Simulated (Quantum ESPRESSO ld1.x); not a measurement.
Task: These are the eigenvalues of the occupied orbitals of an atom or ion with whole-number occupations (eV). Method: scalar-relativistic Kohn-Sham, PBE, spin-unpolarised, spherical densities, point nucleus; computed with ld1.x of Quantum ESPRESSO 7.5.

orbital  eigenvalue
1s         -95975.6
2s         -17424.1
2p         -14818.0
3s         -4274.31
3p         -3535.25
3d         -2817.47
4s         -1030.00
4p         -788.057
4d         -519.119
4f         -224.914
5s         -216.784
5p         -147.040
5d         -69.6135
6s         -47.2845
6p         -32.3027

Which element is it, and in what charge state? The configuration may be excited.

Result: Z = 85, astatine, charge +3: At3+ in [Hg] 6p2. The list shows which subshells hold electrons but not how many an open one holds; the 1s level, -3527 hartree, gives Z - s = 84.0 by -(Z - s)^2/2, which with screening and relativity narrows Z to a few neighbours, and the depths of the outer levels then fix element, charge and occupations together.

Timing: the run behind this took 1.6 s of wall time on one thread (processor not recorded).
